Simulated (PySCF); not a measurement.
An unknown is described by computed data only.

Formula: C5H7F2N.

| Quantity | Value |
| --- | --- |
| UV, strongest line | among the 8 lowest singlet transitions: S2 at 5.96 eV (208 nm, f = 0.537) [TDDFT wB97X-D/def2-SVPD] |
| Rotational structure | rotational constants A, B, C: 2.883, 1.549, 1.236 GHz [GFN2-xTB] |
| NMR, other nuclei | isotropic shieldings of nuclei other than C and H, by class: -121 (1 N), 302 (2 F) ppm [GIAO PBE0/pcSseg-1] |
| Polarisability | 72.7 au [wB97X-D/def2-SVPD] |
| Triplet | lowest triplet excitation (Tamm–Dancoff): 3.45 eV [TDA wB97X-D/def2-SVPD] |
| 1H NMR | chemical shifts (computed TMS as zero) by class: 6.78 (1 H), 6.47 (1 H), 6.34 (1 H), 6.32 (1 H), 3.69 (3 H) ppm [GIAO PBE0/pcSseg-1] |
| 13C NMR | chemical shifts (computed TMS as zero) by class: 168.2 (1 C), 138.0 (1 C), 126.4 (1 C), 126.3 (1 C), 38.9 (1 C) ppm [GIAO PBE0/pcSseg-1] |
| Dipole | 2.59 D [wB97X-D/def2-SVPD] |
| UV, first state | lowest singlet excitation: 4.22 eV (293 nm, f = 0.001) [TDDFT wB97X-D/def2-SVPD] |

Gas-phase values; electronic properties from PySCF, density fitting. Levels stand in brackets. One conformer (not necessarily the lowest) at the GFN2-xTB geometry, without solvent, vibrations or thermal averaging. Each NMR value is the plain mean over a class of atoms that symmetry, rotation or inversion makes alike.

Q: Propose a structure and show how it fits.

A: Numbering: `[CH2:1]=[CH:2]/[C:3](=[N:4]\[CH3:5])[CH:6]([F:7])[F:8]`. Its formula, C5H7F2N, gives 2 degrees of unsaturation: 0 rings and 2 π bonds in the structure found. 5 carbons fall into 5 classes; from least to most shielded: imine carbon [C3] (168.2 ppm), terminal =CH2 carbon [C1] (138.0 ppm), alkene CH carbon [C2] (126.4 ppm), CHF2 carbon [C6] (126.3 ppm), N-methyl carbon [C5] (38.9 ppm). Hydrogen classes from least to most shielded: 1 H on a terminal =CH2 carbon, C1 (6.78 ppm), 1 H on an alkene CH carbon, C2 (6.47 ppm), 1 H on a terminal =CH2 carbon, C1 (6.34 ppm), 1 H on a CHF2 carbon, C6 (6.32 ppm), 3 H on an N-methyl carbon, C5 (3.69 ppm, a mean of values up to 1.1 ppm apart in this geometry). The other shieldings belong to: -121 ppm, imine nitrogen [N4]; 302 ppm, fluorine of a CF2 group [F7/F8]. The optimised geometry has point group Cs and is an asymmetric top. Structure: `C=C/C(=N\C)C(F)F`. Computed isomers that give other values at the same levels: `[H]/N=C1\CC[C@@H]1C(F)F` (rotational constant A: 3.381 GHz; this holds for the one conformer computed); `FCC1=C(F)CNC1` (13C chemical shifts (computed TMS as zero) by class: 170.7 (1 C), 121.3 (1 C), 77.7 (1 C), 55.3 (1 C), 55.1 (1 C) ppm); `CC[C@H](C#N)C(F)F` (13C chemical shifts (computed TMS as zero) by class: 122.0 (1 C), 120.3 (1 C), 40.4 (1 C), 21.9 (1 C), 14.3 (1 C) ppm). The assignments are read from this structure; whether some other isomer fits the data as well wasn't checked.

Conformer computed: `[CH2:1]=[CH:2]/[C:3](=[N:4]\[CH3:5])[CH:6]([F:7])[F:8]`: C1–C2–C3–N4 180°, C2–C3–C6–F7 59°.

Cost: 5 timed runs behind this (inputs of 15 atoms) needed 18 to 46 s of wall time each (median 39 s), on one thread of various Arm Neoverse and Intel Xeon processors (where recorded). Among them: PBE0/pcSseg-1 NMR shielding (3 runs), 18 to 44 s each; TDDFT wB97X-D/def2-SVPD, 46 s. The times give a sense of scale, and aren't a controlled comparison. Some hosts were shared with other jobs, which can slow a run.
